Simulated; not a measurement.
CH4ClFOSi (`FC(Cl)O[SiH3]`). The species carries charge 0 and has multiplicity 1.

Cartesian coordinates in Å:
```
F 0.307 0.116 -1.845
C 1.081 0.302 -0.744
Cl 2.001 -1.221 -0.482
O 0.336 0.636 0.318
Si -1.092 -0.092 0.810
H 1.817 1.076 -0.959
H -0.948 -1.566 0.817
H -1.305 0.437 2.173
H -2.198 0.313 -0.089
```

**Question.** List the harmonic frequencies (cm⁻¹, unscaled) at PBE0-D4/def2-TZVP. (Estimate.)

**Answer.** The program gave: 43, 91, 154, 362, 401, 603, 694, 728, 760, 790, 943, 954, 957, 1071, 1246, 1315, 1380, 2254, 2263, 2276, 3141.

**Question.** Is this a minimum?

**Answer.** Yes, all 21 modes are real.

**Question.** Give the ideal-gas thermochemistry at 298.15 K and 1 bar (rigid rotor, harmonic oscillator; point group C1, symmetry number 1).

**Answer.** Zero-point energy 134.1 kJ/mol; H(298) − E = 153.6 kJ/mol; entropy 346.9 J/(mol·K), of which translation 168.0, rotation 114.3, vibration 64.6; G(298) − E = 50.2 kJ/mol. Modes under 100 cm⁻¹ are hindered rotations or soft bends, so the harmonic entropy is rough.

**Question.** Rotational constants (cm⁻¹)?

**Answer.** 0.1703, 0.06717, 0.05611.

Wall-clock times of runs on this molecule (9 atoms): PBE0-D4/def2-TZVP relaxation, 33 s; PBE0-D4/def2-TZVP vibrational analysis, 2 min. They ran on 4 threads of AMD EPYC 7B13. The hosts were shared with other jobs. The program was a development build.
